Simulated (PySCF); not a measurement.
Job file and geometry (Å, from GFN2-xTB) of an NMR shielding run on `C[CH](C)[Al@-]([CH3])([NH3+])[F]`, C$_{4}$H$_{13}$AlFN, GIAO PBE0/pcSseg-1 NMR shielding, non-relativistic, gas phase in PySCF 2.14.0, density-fitted response routines; density fitting, a coarse starting grid and PySCF grid level 2 are the driver's defaults:

```
$ OMP_NUM_THREADS=1 python probes_run.py task.json out

{"job": {"kind": "nmr", "xc": "PBE0", "basis": "pcSseg-1"}, "charge": 0, "multiplicity": 1}
C      1.473971     0.287471     1.219284
C      1.080665     0.600881    -0.230056
C      1.899700    -0.266873    -1.197845
Al    -0.927244     0.490484    -0.501703
C     -2.150832     1.128028     0.938729
N     -1.230486    -1.593462    -0.445183
F     -1.456468     0.547691    -2.085168
H      1.256554    -0.752129     1.465756
H      2.538572     0.456463     1.391646
H      0.912433     0.917351     1.906318
H      1.400228     1.640733    -0.412306
H      2.967587    -0.054865    -1.117289
H      1.592145    -0.079421    -2.226404
H      1.757154    -1.327599    -0.986063
H     -1.952188     2.169787     1.204402
H     -3.204242     1.094154     0.645623
H     -2.067564     0.565050     1.871741
H     -0.853962    -2.100305     0.348190
H     -0.809219    -1.955454    -1.296627
H     -2.231953    -1.757306    -0.496081
```

Question: Write the output of this run.

Answer: 
```
coarse grid: 16176 points
cycle   1  E = -556.7004500914  dE =  1.714e-01  |g| = 8.132e-01  |ddm| = 3.693e+00
cycle   2  E = -556.6089662081  dE =  9.148e-02  |g| = 1.130e+00  |ddm| = 1.533e+00
cycle   3  E = -556.8400741338  dE = -2.311e-01  |g| = 1.069e-01  |ddm| = 8.971e-01
cycle   4  E = -556.8420450679  dE = -1.971e-03  |g| = 3.642e-02  |ddm| = 1.036e-01
cycle   5  E = -556.8423105984  dE = -2.655e-04  |g| = 5.716e-03  |ddm| = 2.900e-02
cycle   6  E = -556.8423177663  dE = -7.168e-06  |g| = 1.866e-03  |ddm| = 6.789e-03
final grid: 149160 points
cycle   7  E = -556.8853948842  dE = -4.516e-05  |g| = 1.038e-02  |ddm| = 2.564e-02
cycle   8  E = -556.8853799184  dE =  1.497e-05  |g| = 1.315e-02  |ddm| = 1.868e-02
cycle   9  E = -556.8854211475  dE = -4.123e-05  |g| = 7.927e-04  |ddm| = 1.040e-02
cycle  10  E = -556.8854212438  dE = -9.633e-08  |g| = 2.858e-04  |ddm| = 7.046e-04
cycle  11  E = -556.8854212565  dE = -1.269e-08  |g| = 5.555e-05  |ddm| = 2.010e-04
cycle  12  E = -556.8854212569  dE = -4.557e-10  |g| = 2.052e-05  |ddm| = 5.653e-05
converged SCF energy = -556.8854212569

GIAO shielding tensors (ppm)
atom      isotropic    diamagn.    paramagn.     s11        s22        s33       span
  0 C      164.357     249.081     -84.724    152.240    156.210    184.621     32.382
  1 C      172.978     250.913     -77.935    164.985    172.655    181.295     16.310
  2 C      164.684     247.951     -83.267    152.841    155.109    186.101     33.261
  3 Al     426.442     795.607    -369.165    356.866    417.437    505.024    148.157
  4 C      201.405     252.969     -51.564    197.023    201.658    205.534      8.512
  5 N      237.790     318.762     -80.972    223.496    240.619    249.254     25.758
  6 F      366.707     471.263    -104.556    323.049    369.010    408.063     85.014
  7 H       31.457      33.333      -1.876     27.506     30.741     36.125      8.618
  8 H       30.428      30.796      -0.368     26.221     27.667     37.395     11.174
  9 H       30.326      32.360      -2.034     25.229     29.513     36.235     11.006
 10 H       31.241      33.042      -1.801     27.312     29.509     36.903      9.591
 11 H       30.336      30.082       0.254     25.820     27.707     37.480     11.660
 12 H       30.053      30.714      -0.661     25.059     28.701     36.399     11.339
 13 H       31.481      32.600      -1.119     27.379     31.026     36.039      8.659
 14 H       32.249      30.887       1.363     27.631     29.268     39.849     12.219
 15 H       32.424      29.770       2.655     27.740     29.214     40.318     12.578
 16 H       32.538      32.524       0.014     28.299     30.465     38.851     10.551
 17 H       30.020      32.196      -2.176     23.879     26.537     39.644     15.765
 18 H       29.635      30.991      -1.355     23.810     26.368     38.728     14.918
 19 H       29.935      29.520       0.415     24.155     25.891     39.760     15.605
```

Size and cost of the density-fitted run: 191 basis functions, 64 s wall time on 1 thread of an Intel Xeon, shared host; peak memory 0.86 GiB.
